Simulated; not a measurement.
Ionisation ladder of antimony, from Sb to Sb5+. Each ion is in the ground configuration listed by NIST, and IE = E(next ion) - E(this ion). Method: scalar-relativistic Kohn-Sham, r2SCAN, spin-polarised, spherical densities, finite nucleus; open shells are filled with parallel spins first (spin-orbit coupling, left out, can overturn this in heavy ions); meta-GGA in the generalised Kohn-Sham scheme; Fermi nuclear charge, rms radius 4.6802 fm; computed with a radial shooting solver on a logarithmic mesh with Libxc functionals.

species      configuration  E (hartree)  IE, Delta-SCF (eV)  <r> HOMO (bohr)  IE, NIST (eV)       kind  error (eV)
Sb       [Kr] 4d10 5s2 5p3  -6482.21510               9.315             2.85          8.608       exp.      +0.707
Sb+      [Kr] 4d10 5s2 5p2  -6481.87278              16.761             2.64          16.63       exp.      +0.135
Sb2+     [Kr] 4d10 5s2 5p1  -6481.25682              24.591             2.48         25.324       exp.      -0.732
Sb3+         [Kr] 4d10 5s2  -6480.35311              43.502             2.02          43.80       exp.      -0.302
Sb4+         [Kr] 4d10 5s1  -6478.75443              55.155             1.95           55.0  semi-emp.      +0.155
Sb5+             [Kr] 4d10  -6476.72753              100.14            0.999          99.51       exp.        +0.6

Reference values: NIST Atomic Spectra Database (exp. = measured, semi-emp. = semi-empirical, theory = theoretical value adopted there). Errors are taken from the NIST values before rounding. The ionisation energy per charge of the ion left behind rises most, in proportion, at Sb5+ ([Kr] 4d10), from 11.031 to 16.691 eV. Against the entries that are not theoretical the mean signed error is +1.1 % and the largest +8.2 %. Open shells are spherical and high-spin; term and fine-structure splittings are not resolved. Spin-orbit splitting is averaged out at the scalar-relativistic level.

Cost: 7 timed runs behind this took 0.18 to 3.8 s of wall time each (median 0.22 s), on one thread (processor not recorded).
